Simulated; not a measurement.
Species: Np LI. Configuration: [Kr] 4d7.

Method: scalar-relativistic Kohn-Sham, SCAN, spin-polarised, spherical densities, finite nucleus; open shells are filled with parallel spins first (spin-orbit coupling, left out, can overturn this in heavy ions); meta-GGA in the generalised Kohn-Sham scheme; Fermi nuclear charge, rms radius 5.7436 fm; computed with a radial shooting solver on a logarithmic mesh with Libxc functionals.

Energy parts (hartree):
total: -26995.0697
kinetic: 32155.9430
electron-nucleus: -64366.6046
Hartree: 5595.2976
exchange-correlation: -379.7056

Orbitals (lengths in bohr, moments of r in powers of bohr; r(90%) holds 90 % of the orbital's charge):
| orbital | occ. | eigenvalue (hartree) | r(90%) |
|---|---|---|---|
| 1s up | 1 | -4470.286 | 0.0249 |
| 1s down | 1 | -4470.275 | 0.0249 |
| 2s up | 1 | -915.0615 | 0.0881 |
| 2s down | 1 | -914.9433 | 0.0881 |
| 2p up | 3 | -773.4112 | 0.0862 |
| 2p down | 3 | -773.2879 | 0.0862 |
| 3s up | 1 | -298.7736 | 0.212 |
| 3s down | 1 | -298.6893 | 0.211 |
| 3p up | 3 | -259.1298 | 0.221 |
| 3p down | 3 | -259.0319 | 0.221 |
| 3d up | 5 | -225.8733 | 0.207 |
| 3d down | 5 | -225.7258 | 0.207 |
| 4s up | 1 | -134.0046 | 0.416 |
| 4s down | 1 | -133.5008 | 0.416 |
| 4p up | 3 | -119.6920 | 0.441 |
| 4p down | 3 | -119.2050 | 0.441 |
| 4d up | 5 | -106.4278 | 0.448 |
| 4d down | 2 | -105.9437 | 0.449 |

The highest occupied level is 4d down at -2882.9 eV. The density falls to 0.001 e/bohr^3 at r = 0.86 bohr. Summed over all electrons, <r^2> = 2.042 bohr^2, which gives a Langevin (diamagnetic) susceptibility term of -1.62 x 10^-6 cm^3/mol. Spin moment in Bohr magnetons: 3.

The run behind this took 0.19 s of wall time on one thread (processor not recorded).
